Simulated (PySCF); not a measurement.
Someone meant to run M062X/6-31G (PySCF) on C3H8N, doublet, geometry from GFN2-xTB.

Here is a job for PySCF.
```python
from pyscf import gto, scf, dft

mol = gto.Mole()
mol.atom = '''
C 
C  1 1.534789
C  2 1.537870 1 111.980770
N  2 1.394990 1 116.526210 3 127.617181
H  1 1.087283 2 110.656093 4 -176.028265
H  1 1.088532 5 108.636575 2 120.356845
H  1 1.088926 5 108.633550 6 117.924929
H  2 1.112985 4 105.042764 3 112.961510
H  3 1.086595 2 110.607140 8 54.890665
H  3 1.086976 9 109.185478 2 -120.362583
H  3 1.085534 9 109.617433 10 -118.776992
H  4 1.017395 2 112.172638 8 -98.402073
'''
mol.basis = '6-31g'
mol.spin = 1
mol.verbose = 4
mol.build()

mf = dft.UKS(mol)
mf.xc = 'm0622x'
mf.kernel()
```

What the program printed (banner, timings and long lists left out):

```
[INPUT]  8 H      1.862831927505   0.962673688752  -0.452087178454 AA    3.520242159081   1.819189619067  -0.854320951706 Bohr   0.0
[INPUT]  9 H      1.800572547407   0.892083102611   1.963556404764 AA    3.402588982010   1.685792744288   3.710583835140 Bohr   0.0
[INPUT] 10 H      1.754937563351  -0.878898164407   1.957773687721 AA    3.316351360445  -1.660876822112   3.699656083673 Bohr   0.0
[INPUT] 11 H      3.194228189623  -0.039556032785   1.379710820450 AA    6.036216457753  -0.074750068537   2.607275581750 Bohr   0.0
[INPUT] 12 H      1.537010383792  -1.377591082939  -1.467848039667 AA    2.904528675980  -2.603269858399  -2.773830787451 Bohr   0.0

nuclear repulsion = 127.480257314609
number of shells = 36
number of NR pGTOs = 120
number of NR cGTOs = 52
basis = 6-31g
ecp = {}

******** <class 'pyscf.dft.uks.UKS'> ********
method = UKS
initial guess = minao
damping factor = 0
level_shift factor = 0
DIIS = <class 'pyscf.scf.diis.CDIIS'>
diis_start_cycle = 1
diis_space = 8
diis_damp = 0
SCF conv_tol = 1e-09
SCF conv_tol_grad = None
SCF max_cycles = 50
direct_scf = True
direct_scf_tol = 1e-13
number electrons alpha = 17  beta = 16
XC library pyscf.dft.libxc version 7.1.2
    S. Lehtola, C. Steigemann, M. J. T. Oliveira, and M. A. L. Marques,  SoftwareX 7, 1–5 (2018)
XC functionals = m0622x
Traceback (most recent call last):
  File "input.py", line 25, in <module>
  File "<string>", line 2, in kernel
  File "site-packages/pyscf/scf/hf.py", line 2089, in scf
  File "site-packages/pyscf/dft/uks.py", line 184, in dump_flags
  File "site-packages/pyscf/dft/rks.py", line 367, in dump_flags
  File "site-packages/pyscf/dft/libxc.py", line 301, in xc_reference
  File "site-packages/pyscf/dft/libxc.py", line 1435, in _get_xc
  File "site-packages/pyscf/dft/libxc.py", line 1426, in _get_system_xc
  File "site-packages/pyscf/dft/libxc.py", line 1279, in __init__
  File "site-packages/pyscf/dft/libxc.py", line 686, in parse_xc
  File "site-packages/pyscf/dft/libxc.py", line 637, in parse_token
KeyError: "LibXCFunctional: name 'M0622X' not found."
```

Why isn't this the intended calculation, and what should change?

The functional is misspelt as m0622x. The program stops before any SCF cycle: `KeyError: "LibXCFunctional: name 'M0622X' not found."`. Mend: type m062x.
```diff
 mf = dft.UKS(mol)
-mf.xc = 'm0622x'
+mf.xc = 'm062x'
 mf.kernel()
```
The mended run converges to -173.67266 Eh.
